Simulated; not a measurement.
Reactions of `C[SiH2][SiH2][SiH2]F`.

Program: an electronic-structure code. Geometries: PBE0-D4/def2-TZVP. ΔE: electronic, gas phase. CCSD(T)/CBS adds triple-zeta CCSD(T) − MP2 to the extrapolated MP2 energy (def2 sets, frozen cores). This one scheme is used for every species, atoms too. Functionals use def2-TZVPP. Open shells (•) are unrestricted, without spin–orbit coupling. Spin–orbit coupling would lower the free atoms: a little for C, F, Si. For Se outer-core shells are correlated without core-valence functions, so the limit isn't a true one: a few kJ/mol of doubt a bond, and 10 to 20 or more in all where bonds break to atoms. Scalar relativity is left out up to krypton. Each species was taken in one conformer, which may not be the lowest.

```
                                                              reaction  ωB97M-V (kcal/mol)
                `C[SiH2][SiH2][SiH2]F` → `F[SiH2]`• + `C[SiH2][SiH2]`•                79.5
       `C[SiH2][SiH2][SiH2]F` + `CCS` → `CCS[SiH2]C` + `F[SiH2][SiH3]`               -12.6
`C[SiH2][SiH2][SiH2]F` + `CC[SeH]` → `CC[Se][SiH2]C` + `F[SiH2][SiH3]`               -13.4
           `C[SiH2][SiH2][SiH2]F` + H–F → `C[SiH2][SiH2]F` + `F[SiH3]`               -29.0
         `C[SiH2][SiH2][SiH2]F` + `BS` → `BS[SiH2]C` + `F[SiH2][SiH3]`               -11.2
          `C[SiH2][SiH2][SiH2]F` + HCl → `C[SiH2][SiH2]Cl` + `F[SiH3]`               -22.5
           `C[SiH2][SiH2][SiH2]F` + H₂S → `F[SiH2][SiH2]S` + `C[SiH3]`               -11.6
           `C[SiH2][SiH2][SiH2]F` + H₂O → `C[SiH2][SiH2]O` + `F[SiH3]`               -18.3
                       `C[SiH2][SiH2][SiH2]F` → C• + F• + 9 H• + 3 Si•              1106.8
             `C[SiH2][SiH2][SiH2]F` + H₂ → `F[SiH2][SiH3]` + `C[SiH3]`                -3.5
```

(1) Give the CCSD(T)/CBS values in the same order. (Best estimate.)

Largest T1 diagnostic: 0.015, for `BS`.

Answers

(1) The calculation gave: 79.5, -12.2, -13.6, -27.5, -11.0, -21.7, -10.9, -16.9, 1109.3, -2.5 kcal/mol.

Wall times of runs on species here (2 to 15 atoms): PBE0-D4/def2-TZVPP single point (21 runs), 0.05 to 8.5 s each on 2 to 4 threads, plus one NVIDIA H100 GPU for 3 of the runs; PBE0-D4/def2-TZVP vibrational analysis (18 runs), 0.15 s to 7.8 min each on 2 to 4 threads. They ran on various AMD EPYC, Arm Neoverse and Intel Xeon processors (where recorded). Some hosts and some GPUs were shared, and the program was a development build.
